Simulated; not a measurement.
Reactions of C8H10O2S, SMILES `Cc1ccc(S(C)(=O)=O)cc1`.

Computed with an electronic-structure code on PBE0-D4/def2-TZVP structures; ΔE is electronic, products minus reactants. CCSD(T)/CBS is the MP2 limit (def2-TZVPP, def2-QZVPP) plus CCSD(T) − MP2 in def2-TZVPP, frozen cores. This one scheme is used for every species, atoms too. DFT in def2-TZVPP. No spin–orbit coupling; open shells (•) take unrestricted orbitals. Spin–orbit coupling would lower the free atoms: a little for C, O, S. def2 core potentials past Kr. Bonds to Ga, Se, Sn are less sure, by a few kJ/mol each and by 10 to 20 or more in all where they break to atoms, as the def2 sets lack core-valence functions. Scalar relativity is left out up to krypton. One conformer a species, not always the lowest.

| reaction | CCSD(T)/CBS(def2) (kJ/mol) |
| --- | --- |
| `Cc1ccc(S(C)(=O)=O)cc1` + H₂ → `CS(=O)(=O)c1ccccc1` + CH₄ | -56 |
| `Cc1ccc(S(C)(=O)=O)cc1` → `[CH2]` (triplet) + `CS(=O)(=O)c1ccccc1` | ? |
| `Cc1ccc(S(C)(=O)=O)cc1` → `CS(=O)(=O)Cc1ccccc1` | -3 |
| `Cc1ccc(S(C)(=O)=O)cc1` + `[F][SnH]([SH])[Cl]` → `C[S][SnH]([F])[Cl]` + `CS(=O)(=O)c1ccccc1` | 20 |
| `Cc1ccc(S(C)(=O)=O)cc1` + `[OH][GaH][SeH]` → `C[O][GaH][SeH]` + `CS(=O)(=O)c1ccccc1` | 72 |
| `Cc1ccc(S(C)(=O)=O)cc1` → 8 C• + 10 H• + 2 O• + S• | ? |

Problem. Fill in the missing values. (Estimate.)

Solution. The program gave: `Cc1ccc(S(C)(=O)=O)cc1` → `[CH2]` (triplet) + `CS(=O)(=O)c1ccccc1`: +446.8 kJ/mol; `Cc1ccc(S(C)(=O)=O)cc1` → 8 C• + 10 H• + 2 O• + S•: +9263.3 kJ/mol.

Largest T1 diagnostic: 0.014, for `CS(=O)(=O)c1ccccc1`.

Wall times of runs on species here (2 to 21 atoms): PBE0-D4/def2-TZVPP single point (10 runs), 0.05 to 11 s each on 2 to 4 threads, plus one NVIDIA H100 GPU for 3 of the runs; PBE0-D4/def2-TZVP vibrational analysis (7 runs), 0.15 s to 2.5 min each on 2 to 4 threads. They ran on various AMD EPYC and Arm Neoverse processors (where recorded). Some hosts and some GPUs were shared with other jobs. The program was a development build.
